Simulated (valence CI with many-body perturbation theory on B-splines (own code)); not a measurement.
**Basis-set convergence for Ac18+**

Calculated by relativistic CI+MBPT: three valence electrons over a frozen Dirac-Fock core [Xe] 4f14, radial functions for each j: 7 s, 7 p, 8 d, 6 f, 4 g, 1 h, with the one-electron correlation potential Σ1, the two-electron term Σ2, the three-electron term Σ3, Breit, model QED; selected CI, second order for the rest, scaled by the run's own slope (own B-spline code, finite nucleus).

No measured spectrum was set against this ion. As an estimate, terms of the open shell hold to 2 to 4 % of their energy, and close levels can change places. The list stops below the first excitations out of the core. Only levels of the ground parity were solved; by the run's estimate the other parity begins above the list, which can be wrong where configurations are misplaced.

The reference run has the lowest level (5d3/2^3) J=3/2 and an ionisation energy of 417.259 eV. Its largest variational space holds 6006 state functions.

Levels are named by their leading jj configuration (3d3/2^4 stands for four electrons in 3d with j = 3/2), which in mixed levels can hold well under half, so a name can repeat and another be missing. Letters in brackets count levels of one name in rising energy.

Changed runs:
A. basis 6 s, 6 p, 5 d, 5 f, 1 g
B. basis 5 s, 5 p, 4 d, 4 f

Excitation energies of the reference run in cm⁻¹, and shifts in cm⁻¹:

```csv
Level,Reference,A,B
(5d3/2^2 5d5/2) J=5/2 [a],50984,-137,-412
(5d3/2^2 5d5/2) J=3/2,61331,-60,+85
(5d3/2^2 5d5/2) J=7/2,66551,-25,+121
(5d3/2^2 5d5/2) J=9/2,68687,+37,+421
(5d3/2^2 5d5/2) J=1/2,69195,-33,+270
(5d3/2^2 5d5/2) J=5/2 [b],100727,+60,+603
(5d3/2 5d5/2^2) J=7/2 [a],117734,-74,-81
(5d3/2 5d5/2^2) J=9/2,124244,-76,+35
(5d3/2 5d5/2^2) J=3/2 [a],131469,-17,+136
(5d3/2 5d5/2^2) J=1/2,135694,+19,+511
(5d3/2 5d5/2^2) J=11/2,140040,+59,+757
(5d3/2 5d5/2^2) J=5/2 [a],140467,+37,+616
Ionisation energy (eV),417.259,-0.040,-0.102
```

Run times: 3 timed runs behind this took 75 to 92 s of wall time each, on one thread of Arm Neoverse N1. The hosts were shared with other jobs, which can slow a run.
